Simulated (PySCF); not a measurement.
## Correlation energy of Md⁹¹⁺ (mendelevium, charge +91)

Starting occupation: [Ne]. All numbers are calculated (PySCF 2.14, X2C-1e with screened-nucleus spin-orbit coupling, Gaussian nucleus, in an even-tempered Gaussian basis (16 s from 23 bohr⁻², ratio 2.6; 14 p from 30 bohr⁻², ratio 2.6; 6 d from 31 bohr⁻², ratio 2.8; 3 f from 630 bohr⁻², ratio 2.8)). Frozen: 1s2; 8 electrons correlated; the 48 highest virtual spinors left out.

MP2 pair energies summed by pair of shells (mhartree):

```json
{"pair": "2p1/2-2p3/2", "energy": "-116.67", "share (%)": "31.5"}
{"pair": "2p3/2-2p3/2", "energy": "-106.95", "share (%)": "28.9"}
{"pair": "2p3/2-2s1/2", "energy": "-60.34", "share (%)": "16.3"}
{"pair": "2p1/2-2s1/2", "energy": "-38.55", "share (%)": "10.4"}
{"pair": "2p1/2-2p1/2", "energy": "-29.62", "share (%)": "8.0"}
{"pair": "2s1/2-2s1/2", "energy": "-18.08", "share (%)": "4.9"}
```

Total MP2 correlation energy: -370.21 mhartree.

The virtual space was cut to 52 spinors, which keep -303.18 of the -370.21 mhartree of MP2 correlation.

```json
{"level": "CCSD", "correlation energy (mhartree)": "-303.69"}
{"level": "(T)", "correlation energy (mhartree)": "-0.01"}
{"level": "CCSD(T)", "correlation energy (mhartree)": "-303.70"}
```

Diagnostics: T1 = 1.1e-05, largest double amplitude 0.001.

Cost of the coupled-cluster step: roughly 29 core-seconds, for 8 occupied and 52 virtual spinors.

Iterations:

```
Init t2, MP2 energy = -0.303183143983735
CCSD nocc = 8, nmo = 60
Init t2, MP2 energy = -0.303183143983735
Init E_corr(GCCSD) = -0.303183143983735
cycle = 1  E_corr(GCCSD) = -0.303676152862891  dE = -0.000493008879  norm(t1,t2) = 6.80864e-05
cycle = 2  E_corr(GCCSD) = -0.303686062346173  dE = -9.90948328e-06  norm(t1,t2) = 9.13676e-07
cycle = 3  E_corr(GCCSD) = -0.303686150813774  dE = -8.84676011e-08  norm(t1,t2) = 1.70113e-08
cycle = 4  E_corr(GCCSD) = -0.303686150804524  dE = 9.24954557e-12  norm(t1,t2) = 7.11976e-11
GCCSD converged
E(GCCSD) = -22687.92252543625  E_corr = -0.3036861508045241
```

The coupled-cluster values are those of the cut space; adding the MP2 remainder, -67.03 mhartree, estimates the full space.

At this charge the one-electron X2C treatment keeps the bare 1/r₁₂, with no two-electron picture change or Breit term. The effect here is smaller than on the frozen 1s shell.
